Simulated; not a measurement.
Cost and result up the ladder for BMe2(trop) (C₉H₁₁BO₂) (23 atoms). The state is a singlet with charge 0. Geometry: PBE-D4/def2-SVP.

```xyz
23

B    -1.653   -0.447    0.811
C    -3.047   -0.055    0.117
H    -2.913    0.483   -0.846
H    -3.650    0.596    0.784
H    -3.654   -0.962   -0.088
C    -1.700   -1.229    2.213
H    -0.690   -1.457    2.614
H    -2.245   -2.191    2.109
H    -2.238   -0.631    2.979
O    -0.750    0.828    0.945
C     0.310    0.723    0.206
C     1.284    1.744    0.152
C     2.467    1.770   -0.594
C     3.003    0.812   -1.473
C     2.460   -0.437   -1.824
C     1.275   -1.052   -1.408
C     0.305   -0.557   -0.508
O    -0.757   -1.235   -0.206
H     1.057    2.615    0.785
H     3.071    2.684   -0.470
H     3.963    1.072   -1.945
H     3.059   -1.026   -2.539
H     1.042   -2.048   -1.815
```

The program on 4 threads of Arm Neoverse V1 on a shared host. Times are rough, and most runs start from the orbitals of an earlier one. PBE0-D4/def2-TZVP serves as the yardstick here, not as an exact answer. Differences are given only for rows in sets of like size (and for xTB, whose basis is part of the method), since another set adds its own error. Binding counts from free atoms at the same level (B doublet, C triplet, H doublet, O triplet; other spins of the atoms weren't run), without zero-point energy or a counterpoise term.

B3LYP takes the VWN-RPA correlation. Correlated methods freeze 12 core orbitals. The rows differ in basis, and correlated rows in double-zeta sets carry the largest basis error.

Run but left out: HF/STO-3G, HF/6-31G, HF/def2-TZVP (restricted singlet, unstable in another Hartree–Fock run and untested here).

Correlated methods converge slowly with the basis, most of all in double-zeta sets.

```json
{"level": "B3LYP-D4/6-31G", "functions": "130", "wall time": "4.4 s", "binding energy per atom (eV)": "4.70", "difference from PBE0-D4/def2-TZVP (eV)": "–", "remarks": "–"}
{"level": "PBE-D4/def2-SVP", "functions": "223", "wall time": "5 s", "binding energy per atom (eV)": "5.07", "difference from PBE0-D4/def2-TZVP (eV)": "–", "remarks": "–"}
{"level": "PBE0-D4/def2-SVP", "functions": "223", "wall time": "11 s", "binding energy per atom (eV)": "4.95", "difference from PBE0-D4/def2-TZVP (eV)": "–", "remarks": "–"}
{"level": "MP2/def2-SVP", "functions": "223", "wall time": "11 s", "binding energy per atom (eV)": "4.73", "difference from PBE0-D4/def2-TZVP (eV)": "–", "remarks": "restricted SCF unstable"}
{"level": "revPBE-D4/def2-TZVP", "functions": "438", "wall time": "15 s", "binding energy per atom (eV)": "4.86", "difference from PBE0-D4/def2-TZVP (eV)": "-0.01", "remarks": "–"}
{"level": "PBE-D4/def2-TZVP (with forces)", "functions": "438", "wall time": "16 s", "binding energy per atom (eV)": "4.99", "difference from PBE0-D4/def2-TZVP (eV)": "0.12", "remarks": "–"}
{"level": "r2SCAN-D4/def2-TZVP", "functions": "438", "wall time": "23 s", "binding energy per atom (eV)": "4.85", "difference from PBE0-D4/def2-TZVP (eV)": "-0.02", "remarks": "–"}
{"level": "PBE0-D4/def2-TZVP", "functions": "438", "wall time": "29 s", "binding energy per atom (eV)": "4.87", "difference from PBE0-D4/def2-TZVP (eV)": "0.00", "remarks": "–"}
```
